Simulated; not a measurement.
The numbers below are computed, except where a source is named.
Species: neutral bismuth. Configuration: [Xe] 4f14 5d9.5 6s2 6p3 7p0.5 (fractional occupations, a model configuration).

Level of theory: scalar-relativistic Kohn-Sham, BLYP, spin-polarised, spherical densities, finite nucleus; open shells are filled with parallel spins first (spin-orbit coupling, left out, can overturn this in heavy ions); Fermi nuclear charge, rms radius 5.5211 fm (a radial shooting solver on a logarithmic mesh with Libxc functionals).

Energy parts (eV):
part                       energy
total                  -585721.48
kinetic                 663872.31
electron-nucleus      -1463219.72
Hartree                 224383.04
exchange-correlation    -10757.11

Orbitals (lengths in bohr, moments of r in powers of bohr; r(max) is where P^2 peaks):
| orbital | occ. | eigenvalue (eV) | r(max) | <r^4> |
|---|---|---|---|---|
| 1s up | 1 | -90630.82 | 0.009662 | 3.330e-07 |
| 1s down | 1 | -90630.77 | 0.009662 | 3.330e-07 |
| 2s up | 1 | -16290.04 | 0.05620 | 0.00004780 |
| 2s down | 1 | -16289.97 | 0.05620 | 0.00004780 |
| 2p up | 3 | -13942.22 | 0.04690 | 0.00003997 |
| 2p down | 3 | -13942.14 | 0.04690 | 0.00003997 |
| 3s up | 1 | -3936.132 | 0.1585 | 0.001711 |
| 3s down | 1 | -3936.083 | 0.1585 | 0.001711 |
| 3p up | 3 | -3265.008 | 0.1588 | 0.001919 |
| 3p down | 3 | -3264.952 | 0.1588 | 0.001919 |
| 3d up | 5 | -2589.226 | 0.1294 | 0.001473 |
| 3d down | 5 | -2589.156 | 0.1294 | 0.001473 |
| 4s up | 1 | -907.1709 | 0.3558 | 0.03705 |
| 4s down | 1 | -907.0697 | 0.3558 | 0.03704 |
| 4p up | 3 | -687.1646 | 0.3759 | 0.04989 |
| 4p down | 3 | -687.0643 | 0.3759 | 0.04987 |
| 4d up | 5 | -435.2390 | 0.3814 | 0.06653 |
| 4d down | 5 | -435.1246 | 0.3814 | 0.06648 |
| 4f up | 7 | -157.8196 | 0.3419 | 0.1039 |
| 4f down | 7 | -157.6832 | 0.3419 | 0.1037 |
| 5s up | 1 | -162.8791 | 0.7701 | 0.8515 |
| 5s down | 1 | -162.4361 | 0.7699 | 0.8498 |
| 5p up | 3 | -100.8798 | 0.8591 | 1.501 |
| 5p down | 3 | -100.3884 | 0.8589 | 1.492 |
| 5d up | 5 | -31.7132 | 1.029 | 5.045 |
| 5d down | 4.5 | -31.0398 | 1.028 | 4.869 |
| 6s up | 1 | -18.1771 | 1.850 | 38.89 |
| 6s down | 1 | -16.7128 | 1.833 | 39.05 |
| 6p up | 3 | -7.5098 | 2.361 | 133.6 |
| 6p down | 0 | -6.0234 | 2.363 | 160.8 |
| 7p up | 0.5 | -0.6957 | 9.582 | 28360 |

The highest occupied level is 7p up at -0.696 eV. The configuration is held as typed, so some empty levels lie below it. The electron density at the nucleus is 3.215e+06 e/bohr^3 (large components only). Spin moment in Bohr magnetons: 4.

Timing: the run behind this took 0.81 s of wall time on one thread (processor not recorded).
